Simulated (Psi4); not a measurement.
H$_{8}$As$_{2}$Ga$_{2}$, singlet, at the geometry of the source list; TPSS/STO-3G (Psi4).

Psi4 was given this input:
```
memory 2 GB

molecule {
0 1
Ga    0.79620000    1.01050000   -0.81540000
Ga   -0.95890000   -0.91900000    0.20920000
As    0.30940000    3.33120000   -0.42810000
H     1.22040000    3.26840000    0.78030000
H    -0.82650000    2.80440000    0.41460000
H     0.67780000    0.00360000    0.71830000
H     1.78230000    0.08820000   -1.67280000
As   -0.52040000   -3.24380000   -0.20680000
H    -0.58270000   -3.51840000    1.28260000
H     0.94220000   -2.89170000   -0.06870000
H    -1.96990000   -0.04160000    1.07750000
H    -0.86980000    0.10810000   -1.29070000
}

set {
  basis sto-3g
}

energy('tpss')
print_variables()
```

Output, abridged:

```
   => Loading Basis Set <=

    Name: STO-3G
    Role: ORBITAL
    Keyword: BASIS

         ---------------------------------------------------------
                                   SCF
               by Justin Turney, Rob Parrish, Andy Simmonett
                          and Daniel G. A. Smith
                              RKS Reference
         ---------------------------------------------------------

  ==> Geometry <==

    Molecular point group: c1
    Full point group: C1

    Geometry (in Angstrom), charge = 0, multiplicity = 1:

       Center              X                  Y                   Z               Mass
    ------------   -----------------  -----------------  -----------------  -----------------
         GA           0.886293989308     0.967645767013    -0.517521639230    68.925573500000
         GA          -0.868806010692    -0.961854232987     0.507078360770    68.925573500000
         AS           0.399493989308     3.288345767013    -0.130221639230    74.921594570000
         H            1.310493989308     3.225545767013     1.078178360770     1.007825032230
         H           -0.736406010692     2.761545767013     0.712478360770     1.007825032230
         H            0.767893989308    -0.039254232987     1.016178360770     1.007825032230
         H            1.872393989308     0.045345767013    -1.374921639230     1.007825032230
         AS          -0.430306010692    -3.286654232987     0.091078360770    74.921594570000
         H           -0.492606010692    -3.561254232987     1.580478360770     1.007825032230
         H            1.032293989308    -2.934554232987     0.229178360770     1.007825032230
         H           -1.879806010692    -0.084454232987     1.375378360770     1.007825032230
         H           -0.779706010692     0.065245767013    -0.992821639230     1.007825032230

  Running in c1 symmetry.

  Rotational constants: A =      0.13922  B =      0.00903  C =      0.00855 [cm^-1]
  Rotational constants: A =   4173.59055  B =    270.80656  C =    256.32103 [MHz]
  Nuclear repulsion = 1161.884867208536662

  Charge       = 0
  Multiplicity = 1
  Electrons    = 136
  Nalpha       = 68
  Nbeta        = 68

  ==> Algorithm <==

  SCF Algorithm Type is DF.
  DIIS enabled.
  MOM disabled.
  Fractional occupation disabled.
  Guess Type is SAD.
  Energy threshold   = 1.00e-06
  Density threshold  = 1.00e-06
  Integral threshold = 1.00e-12

  ==> Primary Basis <==

  Basis Set: STO-3G
    Blend: STO-3G
    Number of shells: 40
    Number of basis functions: 80
    Number of Cartesian functions: 84
    Spherical Harmonics?: true
    Max angular momentum: 2

  ==> DFT Potential <==

   => LibXC <=

    Version 7.1.2
    S. Lehtola, C. Steigemann, M. J. T. Oliveira, and M. A. L. Marques,  SoftwareX 7, 1–5 (2018) (10.1016/j.softx.2017.11.002)

   => Composite Functional: TPSS <=

    TPSS Meta-GGA XC Functional

    J. Tao, et al., Phys. Rev. Lett., 91, 146401, 2003

    Deriv               =              1
    GGA                 =           TRUE
    Meta                =           TRUE

    Exchange Hybrid     =          FALSE
    MP2 Hybrid          =          FALSE

   => Exchange Functionals <=

    1.0000   XC_MGGA_X_TPSS

   => Correlation Functionals <=

    1.0000   XC_MGGA_C_TPSS

   => LibXC Density Thresholds  <==

    XC_MGGA_C_TPSS:  1.00E-15
    XC_MGGA_X_TPSS:  1.00E-15

   => Molecular Quadrature <=

    Radial Scheme          =       TREUTLER
    Pruning Scheme         =           NONE
    Nuclear Scheme         =       TREUTLER

    Blocking Scheme        =         OCTREE
    BS radius alpha        =              1
    Pruning alpha          =              1
    Radial Points          =             75
    Spherical Points       =            302
    Total Points           =         253143
    Total Blocks           =           1910
    Max Points             =            256
    Max Functions          =             58
    Weights Tolerance      =       1.00E-15

   => Loading Basis Set <=

    Name: (STO-3G AUX)
    Role: JKFIT
    Keyword: DF_BASIS_SCF

  ==> Integral Setup <==

  SCF_SUBTYPE=INCORE selected. In-core MEM_DF algorithm will be used.
  Using in-core AOs.

  ==> MemDFJK: Density-Fitted J/K Matrices <==

    J tasked:                   Yes
    K tasked:                    No
    wK tasked:                   No
    Algorithm:                 Core
    Schwarz Cutoff:           1E-12
    Mask sparsity (%):      29.0312
    Fitting Condition:        1E-10

   => Auxiliary Basis Set <=

  Basis Set: (STO-3G AUX)
    Blend: DEF2-UNIVERSAL-JKFIT
    Number of shells: 288
    Number of basis functions: 1208
    Number of Cartesian functions: 1644
    Spherical Harmonics?: true
    Max angular momentum: 5

  Minimum eigenvalue in the overlap matrix is 2.4931410864E-01.
  Reciprocal condition number of the overlap matrix is 1.0988196599E-01.
    Using symmetric orthogonalization.

  ==> Pre-Iterations <==

  SCF Guess: Superposition of Atomic Densities via on-the-fly atomic UHF (no occupation information).

   -------------------------
    Irrep   Nso     Nmo
   -------------------------
     A         80      80
   -------------------------
    Total      80      80
   -------------------------

  ==> Iterations <==

                           Total Energy        Delta E     RMS |[F,P]|

   @DF-RKS iter SAD: -8223.42137401150103   -8.22342e+03   0.00000e+00
   @DF-RKS iter   1: -8228.96239911546945   -5.54103e+00   1.40005e-02 DIIS/ADIIS
   @DF-RKS iter   2: -8141.75914960848695    8.72032e+01   5.21660e-02 DIIS/ADIIS
   @DF-RKS iter   3: -8229.32213108978249   -8.75630e+01   1.19842e-02 DIIS/ADIIS
   @DF-RKS iter   4: -8230.00182907246199   -6.79698e-01   6.18540e-03 DIIS/ADIIS
   @DF-RKS iter   5: -8229.88990594560528    1.11923e-01   8.05802e-03 DIIS/ADIIS
   @DF-RKS iter   6: -8229.95663251814040   -6.67266e-02   7.28705e-03 DIIS/ADIIS
   @DF-RKS iter   7: -8229.94196397109954    1.46685e-02   7.37443e-03 DIIS/ADIIS
[...]
   @DF-RKS iter  46: -8221.77105291901535    6.78700e+00   4.40636e-02 DIIS/ADIIS
   @DF-RKS iter  47: -8229.50863749289783   -7.73758e+00   9.56112e-03 DIIS/ADIIS
   @DF-RKS iter  48: -8227.01102729568811    2.49761e+00   2.93122e-02 DIIS/ADIIS
   @DF-RKS iter  49: -8227.77801849236494   -7.66991e-01   2.42000e-02 DIIS/ADIIS
   @DF-RKS iter  50: -8228.04011984842509   -2.62101e-01   2.34154e-02 DIIS/ADIIS
   @DF-RKS iter  51: -8228.31931795752462   -2.79198e-01   2.31387e-02 DIIS/ADIIS
   @DF-RKS iter  52: -8228.00841621659856    3.10902e-01   2.48610e-02 DIIS/ADIIS
   @DF-RKS iter  53: -8228.18421538615985   -1.75799e-01   2.32634e-02 DIIS/ADIIS
   @DF-RKS iter  54: -8230.34386899878336   -2.15965e+00   2.83909e-03 DIIS/ADIIS
   @DF-RKS iter  55: -8227.54417538104644    2.79969e+00   2.86609e-02 DIIS/ADIIS
   @DF-RKS iter  56: -8227.52905623730112    1.51191e-02   2.78236e-02 DIIS/ADIIS
   @DF-RKS iter  57: -8227.78024666681085   -2.51190e-01   2.60449e-02 DIIS/ADIIS
   @DF-RKS iter  58: -8228.54509202847657   -7.64845e-01   1.85534e-02 DIIS/ADIIS
   @DF-RKS iter  59: -8230.25017831989680   -1.70509e+00   5.87991e-03 DIIS/ADIIS
   @DF-RKS iter  60: -8228.88699017966064    1.36319e+00   1.60856e-02 DIIS/ADIIS
   @DF-RKS iter  61: -8230.30645873052708   -1.41947e+00   3.73947e-03 DIIS/ADIIS
   @DF-RKS iter  62: -8228.37983506872661    1.92662e+00   2.01351e-02 DIIS/ADIIS
   @DF-RKS iter  63: -8229.22834363110269   -8.48509e-01   1.65663e-02 DIIS/ADIIS
   @DF-RKS iter  64: -8229.55023340963817   -3.21890e-01   1.36832e-02 DIIS/ADIIS
   @DF-RKS iter  65: -8230.36329951122389   -8.13066e-01   2.75632e-03 DIIS/ADIIS
   @DF-RKS iter  66: -8229.85855819373683    5.04741e-01   8.73021e-03 DIIS/ADIIS
   @DF-RKS iter  67: -8229.67902631355173    1.79532e-01   1.43845e-02 DIIS/ADIIS
   @DF-RKS iter  68: -8229.54148370310395    1.37543e-01   1.53354e-02 DIIS/ADIIS
   @DF-RKS iter  69: -8229.92331829215073   -3.81835e-01   1.19260e-02 DIIS/ADIIS
   @DF-RKS iter  70: -8229.38087374782481    5.42445e-01   1.64765e-02 DIIS/ADIIS
   @DF-RKS iter  71: -8229.62278241859167   -2.41909e-01   1.39915e-02 DIIS/ADIIS
   @DF-RKS iter  72: -8228.70433843779756    9.18444e-01   1.56944e-02 DIIS/ADIIS
   @DF-RKS iter  73: -8230.28272442973139   -1.57839e+00   4.13782e-03 DIIS/ADIIS
   @DF-RKS iter  74: -8228.92183816743636    1.36089e+00   1.78924e-02 DIIS/ADIIS
   @DF-RKS iter  75: -8229.66857156555125   -7.46733e-01   1.47141e-02 DIIS/ADIIS
   @DF-RKS iter  76: -8230.31584372160250   -6.47272e-01   4.47890e-03 DIIS/ADIIS
   @DF-RKS iter  77: -8229.40400110500559    9.11843e-01   1.55786e-02 DIIS/ADIIS
   @DF-RKS iter  78: -8230.24356292914490   -8.39562e-01   6.32483e-03 DIIS/ADIIS
   @DF-RKS iter  79: -8229.60716356256853    6.36399e-01   1.30437e-02 DIIS/ADIIS
   @DF-RKS iter  80: -8229.87946863728212   -2.72305e-01   1.14076e-02 DIIS/ADIIS
   @DF-RKS iter  81: -8229.75268274108748    1.26786e-01   1.04086e-02 DIIS/ADIIS
   @DF-RKS iter  82: -8230.30502934421747   -5.52347e-01   4.48996e-03 DIIS/ADIIS
   @DF-RKS iter  83: -8230.17165136622134    1.33378e-01   7.03537e-03 DIIS/ADIIS
   @DF-RKS iter  84: -8230.09340441857603    7.82469e-02   5.99488e-03 DIIS/ADIIS
   @DF-RKS iter  85: -8228.37190828437269    1.72150e+00   2.03527e-02 DIIS/ADIIS
   @DF-RKS iter  86: -8228.32047096260249    5.14373e-02   2.04395e-02 DIIS/ADIIS
   @DF-RKS iter  87: -8228.12960864335219    1.90862e-01   2.20398e-02 DIIS/ADIIS
   @DF-RKS iter  88: -8228.20143032672058   -7.18217e-02   2.13481e-02 DIIS/ADIIS
   @DF-RKS iter  89: -8228.34600826191854   -1.44578e-01   2.00371e-02 DIIS/ADIIS
   @DF-RKS iter  90: -8230.20376065102391   -1.85775e+00   6.46071e-03 DIIS/ADIIS
   @DF-RKS iter  91: -8229.59233536963620    6.11425e-01   1.48466e-02 DIIS/ADIIS
   @DF-RKS iter  92: -8229.65021108920155   -5.78757e-02   1.14559e-02 DIIS/ADIIS
   @DF-RKS iter  93: -8229.07830771416775    5.71903e-01   1.81731e-02 DIIS/ADIIS
   @DF-RKS iter  94: -8229.76298824740297   -6.84681e-01   1.06972e-02 DIIS/ADIIS
   @DF-RKS iter  95: -8229.85612887337629   -9.31406e-02   7.39865e-03 DIIS/ADIIS
   @DF-RKS iter  96: -8228.23256304716233    1.62357e+00   2.23932e-02 DIIS/ADIIS
   @DF-RKS iter  97: -8228.67137632995036   -4.38813e-01   1.97614e-02 DIIS/ADIIS
   @DF-RKS iter  98: -8227.95245603514377    7.18920e-01   2.37849e-02 DIIS/ADIIS
   @DF-RKS iter  99: -8228.57905560493418   -6.26600e-01   2.09587e-02 DIIS/ADIIS
   @DF-RKS iter 100: -8227.90857155833692    6.70484e-01   2.41281e-02 DIIS/ADIIS

PsiException: Could not converge SCF iterations in 100 iterations.

  Failed to converge.

Traceback (most recent call last):
  File "psi4", line 375, in <module>
  File "<string>", line 32, in <module>
  File "site-packages/psi4/driver/driver.py", line 533, in energy
  File "site-packages/psi4/driver/procrouting/proc.py", line 2760, in run_scf
  File "site-packages/psi4/driver/procrouting/proc.py", line 2047, in scf_helper
  File "site-packages/psi4/driver/procrouting/scf_proc/scf_iterator.py", line 93, in scf_compute_energy
  File "site-packages/psi4/driver/procrouting/scf_proc/scf_iterator.py", line 86, in scf_compute_energy
  File "site-packages/psi4/driver/procrouting/scf_proc/scf_iterator.py", line 609, in scf_iterate

psi4.driver.p4util.exceptions.SCFConvergenceError: Could not converge SCF iterations in 100 iterations.

Printing out the relevant lines from the Psithon --> Python processed input file:
    H    -1.96990000   -0.04160000    1.07750000
    H    -0.86980000    0.10810000   -1.29070000
    """)
    core.IO.set_default_namespace("")
    core.set_global_option("BASIS", "sto-3g")
--> energy('tpss')
    print_variables()

!-------------------------------------------------------!
!                                                       !
!  Could not converge SCF iterations in 100 iterations. !
!                                                       !
!-------------------------------------------------------!
```

The run did not converge; its last values are not results.
